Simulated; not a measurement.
Several starts with the same atoms were relaxed. [BH4O3]+, drawn as OB(O)[OH2+]. Multiplicity 1 throughout.

Each start was first relaxed at a cheaper level, as named. Atoms are numbered as in the pre-relaxed start A:

```xyz
8

O      1.1405    -0.9666    -0.2096
B      0.3492     0.0792    -0.0329
O      0.5934     1.3749    -0.0091
O     -1.0588    -0.4348     0.1657
H      2.0903    -0.8216    -0.3151
H     -0.0347     2.0740     0.1996
H     -1.2067    -1.3969     0.0946
H     -1.8732     0.0917     0.1067
```
Charge +1, spin multiplicity 1.

Method: frozen-core MP2/def2-TZVP, restricted.

A symmetric start tends to keep its symmetry and may stop on a saddle point; such points were followed down their imaginary modes. ΔE is the electronic energy of the final structure above the lowest one found. Bonds are judged by distance (1.2 times the sum of covalent radii, 1.32 for bridging hydrogen, 1.5 where pieces are held stiffly; atoms across a flat four-ring of two O, N, S or halogen bridges, and doubly bridged s-block atoms, are not joined). A few starts can't show that the lowest structure is among them.

```json
[
 {"": "A", "start": "reference geometry (rough xTB geometry); pre-relaxed with B3LYP (VWN5)/def2-TZVP", "first stationary point": "minimum", "final structure": "same bonds", "point group; torsions O1-B2-O4-H7, O4-B2-O3-H6 (°)": "C1; -6, 8", "ΔE (kcal/mol)": "…"},
 {"": "B", "start": "flat 2D drawing taken as the geometry; pre-relaxed with B3LYP (VWN5)/def2-TZVP", "first stationary point": "saddle of order 2 (C2v; mode on H; against the end: another conformation, H–O–B–O torsions 0/180° against 7/16/18/19/161/162°)", "final structure": "same bonds", "point group; torsions O1-B2-O4-H7, O4-B2-O3-H6 (°)": "near C2; 161, -18", "ΔE (kcal/mol)": "…"},
 {"": "C", "start": "torsions set: O1-B2-O4-H7 = 180 deg, O4-B2-O3-H6 = 90 deg; pre-relaxed with B3LYP (VWN5)/def2-TZVP", "first stationary point": "first-order saddle (C2v; mode on H; against the end: nearly the same geometry)", "final structure": "same bonds", "point group; torsions O1-B2-O4-H7, O4-B2-O3-H6 (°)": "near C2v (OH2 slightly pyramidal); 173, -179", "ΔE (kcal/mol)": "0.0"}
]
```

**Question.** Estimate the withheld entries.

**Answer.** 
- A, ΔE (kcal/mol): 4.6
- B, ΔE (kcal/mol): 13.3
